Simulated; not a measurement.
`[NH2][Al]1[CH2][Al]1[SiH3]`, charge 0, multiplicity 1.

Problem. Give a relaxed structure at PBE0-D4/def2-TZVP. (Estimate.)

Solution. The calculation gave: 
Z-matrix (Å, degrees):
```
C
Al 1 1.961
Al 1 1.968 2 76.6
H 1 1.119 2 91.5 3 98.1
H 1 1.091 2 138.5 3 -141.5
N 2 1.767 1 136.3 3 170.4
Si 3 2.466 1 134.7 2 -158.0
H 6 1.007 2 124.8 1 175.6
H 6 1.008 2 124.8 1 -1.9
H 7 1.494 3 109.5 1 73.9
H 7 1.492 3 112.1 1 -45.2
H 7 1.490 3 112.6 1 -166.8
```
This is one stationary point; other conformers may exist.

Wall-clock time of a run on this molecule: PBE0-D4/def2-TZVP vibrational analysis, 3.6 min. It ran on 4 threads (processor not recorded). Development build of the program.
